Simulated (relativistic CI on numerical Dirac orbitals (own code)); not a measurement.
## Sm4+: computed level list

Method of calculation: Dirac-Coulomb-Breit CI, orbitals from a KLI potential per configuration, model QED (radiative potential, 1s self-energy scaled to tabulated hydrogen-like ionisation energies), valence Slater integrals scaled by 0.85, P86 correlation energy added to each configuration (own radial code, finite nucleus).

Configuration list (outside the closed core [Kr] 4d10): 4f4 5s2 5p6, 4f3 5s2 5p6 5d, 4f6 5s2 5p4, 4f2 5s2 5p6 5d2, 4f3 5s2 5p6 6s, 4f4 5s2 5p5 6s, 4f3 5s2 5p6 6d, 4f3 5s2 5p6 7s, 4f5 5s 5p6, 4f2 5s2 5p6 5f 6s, 4f3 5s2 5p6 5g, 4f3 5s2 5p6 7d, 4f3 5s2 5p6 8s, 4f2 5s2 5p6 5d 6s, 4f3 5s2 5p6 6g, 4f3 5s2 5p6 8d, 4f3 5s 5p6 6s2, 4f2 5s2 5p6 6s2. Levels of other configurations are missing.

The lowest level is 4f4 5s2 5p6 5I_4, with 96 % of that term; Hund's rules for 4f4 5s2 5p6 give 5I with J = 4, in agreement.

| No. | Configuration | Term | J | E (cm⁻¹) | % | Landé g | Lifetime (s) | jj configuration (%) |
| --- | --- | --- | --- | --- | --- | --- | --- | --- |
| 1 | 4f4 5s2 5p6 | 5I | 4 | 0.0 | 96 | 0.605 |  | 4f5/2^3 4f7/2 (39) |
| 2 | 4f4 5s2 5p6 | 5I | 5 | 1862.5 | 98 | 0.901 | 2.56e+00 | 4f5/2^3 4f7/2 (63) |
| 3 | 4f4 5s2 5p6 | 5I | 6 | 3865.3 | 98 | 1.069 | 1.64e+00 | 4f5/2^2 4f7/2^2 (71) |
| 4 | 4f4 5s2 5p6 | 5I | 7 | 5943.1 | 97 | 1.174 | 1.68e+00 | 4f5/2 4f7/2^3 (47) |
| 5 | 4f4 5s2 5p6 | 5I | 8 | 8052.7 | 94 | 1.243 | 2.70e+00 | 4f5/2 4f7/2^3 (44) |
| 6 | 4f4 5s2 5p6 | 5F | 1 | 15393.0 | 93 | 0.031 |  | 4f5/2^3 4f7/2 (72) |
| 7 | 4f4 5s2 5p6 | 5F | 2 | 15897.6 | 90 | 1.010 | 1.30e+02 | 4f5/2^2 4f7/2^2 (51) |
| 8 | 4f4 5s2 5p6 | 5F | 3 | 16985.9 | 93 | 1.237 | 1.17e+01 | 4f5/2^3 4f7/2 (52) |
| 9 | 4f4 5s2 5p6 | 5S | 2 | 17891.3 | 91 | 1.950 | 5.37e+01 | 4f5/2^2 4f7/2^2 (47) |
| 10 | 4f4 5s2 5p6 | 5F | 4 | 18016.7 | 80 | 1.286 | 1.26e+00 | 4f5/2^2 4f7/2^2 (40) |
| 11 | 4f4 5s2 5p6 | 3K | 6 | 18588.4 | 97 | 0.860 | 2.57e-01 | 4f5/2^2 4f7/2^2 (49) |
| 12 | 4f4 5s2 5p6 | 5F | 5 | 19742.2 | 87 | 1.371 | 2.53e+00 | 4f5/2^2 4f7/2^2 (46) |
| 13 | 4f4 5s2 5p6 | 3K | 7 | 20142.0 | 80 | 0.997 | 1.75e-01 | 4f5/2^3 4f7/2 (50) |
| 14 | 4f4 5s2 5p6 | 3H | 4 | 20768.8 | 54 | 0.954 | 1.16e-01 | 4f5/2^2 4f7/2^2 (43) |
| 15 | 4f4 5s2 5p6 | 3K | 8 | 21971.7 | 66 | 1.091 | 1.61e-01 | 4f5/2^3 4f7/2 (49) |
| 16 | 4f4 5s2 5p6 | 5G | 2 | 22178.3 | 90 | 0.372 | 3.13e+00 | 4f5/2^3 4f7/2 (43) |
| 17 | 4f4 5s2 5p6 | 5G | 3 | 22292.1 | 57 | 0.862 | 1.38e+00 | 4f5/2^3 4f7/2 (86) |
| 18 | 4f4 5s2 5p6 | 3H | 5 | 23753.6 | 60 | 1.119 | 1.39e-01 | 4f5/2^2 4f7/2^2 (40) |
| 19 | 4f4 5s2 5p6 | 5G | 4 | 24872.6 | 72 | 1.073 | 2.40e-01 | 4f5/2^2 4f7/2^2 (72) |
| 20 | 4f4 5s2 5p6 | 3G | 3 | 25591.3 | 58 | 0.828 | 4.46e-01 | 4f5/2^2 4f7/2^2 (70) |
| 21 | 4f4 5s2 5p6 | 3L | 7 | 26417.5 | 82 | 0.900 | 2.44e-01 | 4f5/2^2 4f7/2^2 (49) |
| 22 | 4f4 5s2 5p6 | 3D | 2 | 26434.9 | 57 | 1.202 | 1.98e-01 | 4f5/2^2 4f7/2^2 (37) |
| 23 | 4f4 5s2 5p6 | 5G | 5 | 27093.1 | 73 | 1.206 | 3.09e-01 | 4f5/2 4f7/2^3 (48) |
| 24 | 4f4 5s2 5p6 | 3H | 6 | 27319.1 | 63 | 1.220 | 2.10e-01 | 4f5/2 4f7/2^3 (55) |
| 25 | 4f4 5s2 5p6 | 3L | 8 | 27752.5 | 62 | 1.011 | 4.52e-01 | 4f5/2^2 4f7/2^2 (61) |
| 26 | 4f4 5s2 5p6 | 3D | 1 | 27774.1 | 48 | 0.953 | 2.27e-01 | 4f5/2^2 4f7/2^2 (65) |
| 27 | 4f4 5s2 5p6 | 3M | 8 | 28803.8 | 46 | 0.956 | 3.37e-01 | 4f5/2^2 4f7/2^2 (67) |
| 28 | 4f4 5s2 5p6 | 3L | 9 | 28867.6 | 75 | 1.085 | 5.73e-01 | 4f5/2^2 4f7/2^2 (73) |
| 29 | 4f4 5s2 5p6 | 3G | 4 | 28971.1 | 56 | 1.050 | 1.48e-01 | 4f5/2 4f7/2^3 (76) |
| 30 | 4f4 5s2 5p6 | 5G | 6 | 29337.6 | 64 | 1.270 | 4.87e-01 | 4f5/2 4f7/2^3 (45) |

Energies count from the lowest computed level; lifetimes are radiative, by E1, M1, E2 decay to levels of this space only; some are left blank where a channel outside the calculation adds to the decay or the decay crosses a small, uncertain gap. Filled j subshells are mostly left out of the jj labels.

The mean weight of the leading LS term, summed over parents, in these 30 levels is 76 %, and that of the leading jj configuration (from the same eigenvectors) 55 %, so LS coupling describes them better.

At this charge configurations can still be misplaced by up to about 7 % of their energy. Levels and lines within the n = 5 or 6 shells can be off by up to 10 % or somewhat more, and those that change n by about 2 %, since core polarisation is missing.

Landé's interval rule says that E(J) − E(J−1) = AJ with one A. For the ground term the intervals give A = 372.5, 333.8, 296.8, 263.7 cm⁻¹ for J = 5, 6, 7, 8; the multiplet is regular.

LS names give the leading component of a level, which can be under half, so a name can repeat, a term be missing and a line seem to break the LS rules.

A run of the calculation behind this took 33 s on one thread (processor not recorded).
